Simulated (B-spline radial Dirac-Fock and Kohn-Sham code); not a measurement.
Core-level shifts of fermium with charge state

Model: Dirac-Fock (average of configuration) total-energy differences with a finite nucleus, the Breit interaction including its frequency dependence, and self-energy and vacuum-polarisation corrections. Program: a radial atomic solver. Each ion is free and in its tabulated ground configuration. Correlation and solid-state effects are left out.

Reference: Fm⁹¹⁺, [He] 2s2 2p5, with 1s 152867.7 eV. Shifts from it, in eV (a dash: the subshell is empty, belongs to an open shell averaged over j, or its hole state is left out as unreliable):

```csv
ion,configuration,1s
Fm⁹²⁺,[He] 2s2 2p4,+748.6
Fm⁹³⁺,[He] 2s2 2p3,+1503.7
Fm⁹⁴⁺,[He] 2s2 2p2,+2265.4
Fm⁹⁵⁺,[He] 2s2 2p1,+3033.6
Fm⁹⁶⁺,[He] 2s2,+3808.4
Fm⁹⁷⁺,[He] 2s1,–
Fm⁹⁸⁺,1s2,+5290.6
Fm⁹⁹⁺,1s1,+7934.9
```

Values without a named source are computed, but for edge energies of neutral atoms, which are taken from tables.
